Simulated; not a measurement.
A set of 12 reactions (group exchange), with CCSD(T)/CBS values in kJ/mol:

| reaction | ΔE |
| --- | --- |
| `[SiH3]O/C=[N]\[GaH][Cl]` + `C=C` → `[Cl][GaH2]` + `C=C/N=C/O[SiH3]` | 67.5 |
| `F[SiH2]C[SiH2]F` + `C#C` → `C#CC[SiH2]F` + `F[SiH3]` | 36.2 |
| `NC(S)C[SiH3]` + `O=CO[SiH2][SiH3]` → `[SiH3]O[SiH2][SiH3]` + `NC(S)CC=O` | -65.5 |
| `BCCO` + `CCCC(C)O` → `CBCCO` + `CCC(C)O` | -52.6 |
| `BB1CN1` + `C1O[AsH][SiH2]1` → `BC1O[AsH][SiH2]1` + `B1CN1` | -24.3 |
| `BBO[SiH](C)F` + `[CH3][AlH][GeH3]` → `B[CH2][AlH][GeH3]` + `BO[SiH](C)F` | -65.3 |
| `C[SiH](F)CCl` + `CC(=N)O[SiH2]O` → `C[SiH](F)O[SiH2]O` + `CC(=N)CCl` | -116.7 |
| `NC(S)C[SiH3]` + `[NH2][GaH][CH]=O` → `[NH2][GaH][SiH3]` + `NC(S)CC=O` | -37.4 |
| `CB(F)[SeH]` + `CC` → `CCB(C)F` + H₂Se | 66.4 |
| `CC(C)[NH][In]([Cl])[Cl]` + `CCCCF` → `[F][In]([Cl])[Cl]` + `CCCCNC(C)C` | -29.7 |
| `Cl[SiH]1[AlH][S]1` + SiH₄ → `[SiH3][SiH]1[AlH][S]1` + HCl | 85.7 |
| `OC[SiH](O)S` + CH₄ → `C[SiH](S)CO` + H₂O | 99.1 |

Calculated with an electronic-structure code (gas phase, PBE0-D4/def2-TZVP geometries, no zero-point term in ΔE). CBS: MP2 limit from def2 TZ/QZ plus the TZ coupled-cluster correction, frozen cores. This one scheme is used for every species. Double bonds are as drawn, so ΔE can hold a change between cis and trans. Functionals use def2-TZVPP. B3LYP here is the variant with VWN-RPA as its local correlation; programs differ in this. Elements past krypton have def2 core potentials. For As, Ga, Ge, In, Se outer-core shells are correlated without core-valence functions, which leaves a few kJ/mol of doubt a bond. Scalar relativity is left out up to krypton. One conformer a species, not always the lowest.

Q: Give the mean, mean absolute and largest difference (level minus CCSD(T)/CBS, kJ/mol) for: PBE-D4, r2SCAN-D4, PBE0-D4, B3LYP-D4, ωB97X-V, B3LYP, HF/def2-TZVPP, CCSD/def2-TZVPP, CCSD(T)/def2-TZVPP, HF/def2-QZVPP, MP2/def2-QZVPP, SCS-MP2/def2-QZVPP, HF/CBS(def2), CCSD/CBS(def2). (Estimate.)

A: the program gave:
```tsv
level	mean	mean absolute	largest
PBE-D4	-0.8	9.5	23.8
r2SCAN-D4	0.3	5.7	13.6
PBE0-D4	-1.7	7.5	16.8
B3LYP-D4	-0.1	4.4	-12.0
ωB97X-V	0.4	5.5	-12.2
B3LYP	-0.2	6.7	-21.5
HF/def2-TZVPP	-0.2	12.8	21.0
CCSD/def2-TZVPP	-0.1	2.2	4.5
CCSD(T)/def2-TZVPP	0.2	1.4	-2.7
HF/def2-QZVPP	-0.7	13.4	-22.5
MP2/def2-QZVPP	0.0	3.2	7.9
SCS-MP2/def2-QZVPP	0.2	4.2	9.5
HF/CBS(def2)	-0.7	13.5	-22.9
CCSD/CBS(def2)	-0.3	2.3	-5.7
```

The largest T1 diagnostic in the set is 0.016, for `O=CO[SiH2][SiH3]` (customary mark 0.02).

CCSD(T)/CBS is a level of theory with its own doubt, and the functionals carry their triple-zeta basis error, so these figures describe this set and don't rank the functionals.

Wall-clock times of runs on species here (2 to 25 atoms): PBE-D4/def2-TZVPP single point (46 runs), 0.25 to 12 s each on 2 to 4 threads, plus one NVIDIA H100 GPU for 7 of the runs; B3LYP-D4/def2-TZVPP single point (46 runs), 0.25 to 12 s each on 2 to 4 threads, plus one NVIDIA H100 GPU for 7 of the runs; MP2/def2-QZVPP single point (35 runs), 3.7 to 45 s each on 2 to 4 threads, plus one NVIDIA H100 GPU for 7 of the runs; PBE0-D4/def2-TZVP vibrational analysis (32 runs), 0.8 s to 3.7 min each on 2 to 4 threads, plus one NVIDIA H100 GPU for 2 of the runs. They ran on various AMD EPYC, Arm Neoverse and Intel Xeon processors (where recorded). Some hosts and some GPUs were shared with other jobs. The program was a development build.
